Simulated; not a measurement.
All-electron atom: Ar4+ in [Ne] 3s1 3p2 3d1 (not the ground configuration).

Method: scalar-relativistic Kohn-Sham, LDA (Slater exchange, Perdew-Wang correlation), spin-polarised, spherical densities, point nucleus; open shells are filled with parallel spins first; computed with a radial shooting solver on a logarithmic mesh with Libxc functionals.

Energy parts (hartree):
total: -521.27174
kinetic: 523.80916
electron-nucleus: -1210.77421
Hartree: 193.20257
exchange-correlation: -27.50926

Orbitals (lengths in bohr, moments of r in powers of bohr; r(max) is where P^2 peaks):
orbital	occ.	eigenvalue (hartree)	r(max)
1s up	1	-117.0573	0.05620
1s down	1	-117.0200	0.05620
2s up	1	-13.46559	0.3387
2s down	1	-13.41067	0.3387
2p up	3	-11.05697	0.2795
2p down	3	-10.99897	0.2796
3s up	1	-3.12144	1.108
3s down	0	-2.82162	1.103
3p up	2	-2.53034	1.156
3p down	0	-2.24116	1.154
3d up	1	-1.67229	1.187
3d down	0	-1.41469	1.199

The highest occupied level is 3d up at -45.505 eV. The configuration is held as typed, so some empty levels lie below it. The density falls to 0.001 e/bohr^3 at r = 2.90 bohr.

Cost: the calculation behind this took 0.11 s of wall time on one thread (processor not recorded).
